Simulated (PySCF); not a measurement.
# Charge on either side of a bond

C6H9NS.
Numbering: `[CH3:1][C:2]#[C:3][C:4](=[S:5])[N:6]([CH3:7])[CH3:8]` (hydrogens: H9, H10, H11 on C1; H12, H13, H14 on C7; H15, H16, H17 on C8)

Geometry (GFN2-xTB, Å), atoms numbered from 1 in this order:
```
atom  x, y, z in Å
C1     3.4848    0.7870    0.3157
C2     2.1592    0.2364    0.4459
C3     1.0376   -0.1978    0.5331
C4    -0.1927   -0.8528    0.7545
S5    -0.1682   -2.2044    1.7153
N6    -1.3024   -0.3563    0.1848
C7    -1.2904    0.8185   -0.6469
C8    -2.5892   -0.9712    0.3677
H9     3.4726    1.6743   -0.3173
H10    4.1481    0.0428   -0.1245
H11    3.8679    1.0556    1.2998
H12   -1.6605    0.5736   -1.6466
H13   -1.9379    1.5887   -0.2181
H14   -0.2776    1.2083   -0.7269
H15   -2.9999   -1.2800   -0.5967
H16   -2.4775   -1.8444    1.0083
H17   -3.2810   -0.2663    0.8352
```

Atomic charges (e) from the PBE0/pcSseg-1 density (PySCF):

```csv
atom,Mulliken,IAO,Hirshfeld,ESP-fitted
C1,-0.1948,-0.4376,-0.0906,-0.5699
C2,-0.2139,+0.0051,-0.0118,+0.2254
C3,+0.0719,-0.0949,-0.0727,-0.3042
C4,+0.0209,+0.0234,+0.0655,+0.0222
S5,-0.1738,-0.2369,-0.2293,-0.3012
N6,-0.6555,-0.0965,-0.0092,+0.2847
C7,-0.0429,-0.3112,-0.0582,-0.2394
C8,-0.0493,-0.3198,-0.0668,-0.4020
H9,+0.1472,+0.1717,+0.0619,+0.1896
H10,+0.1571,+0.1802,+0.0676,+0.1992
H11,+0.1570,+0.1802,+0.0676,+0.1990
H12,+0.1196,+0.1470,+0.0499,+0.0906
H13,+0.1196,+0.1470,+0.0499,+0.0909
H14,+0.1481,+0.1695,+0.0461,+0.1176
H15,+0.1178,+0.1454,+0.0488,+0.1367
H16,+0.1535,+0.1818,+0.0326,+0.1241
H17,+0.1178,+0.1454,+0.0489,+0.1365
```

Problem. Cut each of the bonds C1–C2, C2–C3, C3–C4, C4–N6, C7–N6 and C8–N6 in turn and sum the charges on the side of the atom named first.

Solution. In e; the other side holds the opposite charge:

```csv
bond cut,piece,atoms,Mulliken,IAO,Hirshfeld,ESP-fitted
C1–C2,CH3,4,+0.266,+0.094,+0.106,+0.018
C2–C3,C2H3,5,+0.053,+0.100,+0.095,+0.243
C3–C4,C3H3,6,+0.124,+0.005,+0.022,-0.061
C4–N6,C4H3S,8,-0.028,-0.209,-0.142,-0.340
C7–N6,CH3,4,+0.344,+0.152,+0.088,+0.060
C8–N6,CH3,4,+0.340,+0.153,+0.064,-0.005
```

Extremes among these pieces. Mulliken: lowest C4H3S at C4, highest CH3 at C7; IAO: lowest C4H3S at C4, highest CH3 at C8; Hirshfeld: lowest C4H3S at C4, highest CH3 at C1; ESP-fitted: lowest C4H3S at C4, highest C2H3 at C2.

Problem. Do the schemes agree better on the pieces than on the single atoms at the cuts?

Solution. The spread between schemes averages 0.261 e for the pieces and 0.327 e for the atoms named first; it is smaller for the piece at 4 of the 6 cuts. On average they agree better on the pieces. The sign differs between schemes (beyond ±0.03 e) for C3H3 at C3.

Geometry: GFN2-xTB, one conformer, isolated molecule. GFN2-xTB frequencies show an imaginary mode (40i cm⁻¹), so this geometry is no minimum at that level.

These values come from a run that also computed NMR shieldings. Hardware: one thread of an Arm Neoverse N1, shared host. Cost: 49 s, 0.89 GiB resident at most.
